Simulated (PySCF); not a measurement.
# Spin states of AtSe

Unrestricted PBE0; At def2-SVP with ECP60, Se def2-SVP; scalar-relativistic core potentials (PySCF 2.14). Outer shells of the fragments: At 5d10 6s2 6p5; Se 3d10 4s2 4p4.

Followed along the bond (rough minima from three points):

```csv
2Ms+1,unpaired,⟨S²⟩ at the start,R at minimum (Å),Te (eV)
2,π ↑,0.75,2.57,0.00
4,"σ ↑, π ↑↑",3.76,none in the scan,≤ 1.13
```

Solutions found at the starting distance of 2.540 Å, counted from the lowest of them; the search is not exhaustive and high or unbound solutions are not listed, so other states can lie among these:

| 2Ms+1 | unpaired | term | E (eV) | ⟨S²⟩ | ⟨Lz²⟩ | μ (D) |
| --- | --- | --- | --- | --- | --- | --- |
| 2 | π ↑ | ²Π | 0.00 | 0.75 | 1.00 | -1.14 |
| 4 | σ ↑, π ↑↑ | ⁴Σ⁻ | 1.58 | 3.76 | 0.00 | 0.18 |
| 2 | σ ↓, π ↑↑ | mixed | 2.02 | 1.76 | 0.00 | 0.11 |
| 2 | σ ↑, π ↑↓ | mixed | 2.06 | 1.76 | 2.01 | -0.07 |
| 2 | σ ↑ | mixed | 2.83 | 0.94 | 2.00 | -0.74 |
| 4 | σ ↑, π ↑↑ | mixed | 3.67 | 3.75 | 2.01 | -2.45 |

A term symbol is given only where ⟨S²⟩ and ⟨Lz²⟩ are close to those of a pure state; real π, δ and φ orbitals otherwise mix terms. A positive dipole means At(−)Se(+).

These are scalar-relativistic numbers at best; spin–orbit coupling would shift them, the dissociation energy most. Counting both spins, an empty level lies below a filled one in some of these solutions, because spin and occupation are held.

Time and hardware: the PySCF run behind this (2 atoms in its input) took 12 s of wall time on one thread of Arm Neoverse V1. The host was shared, so the time is rough.
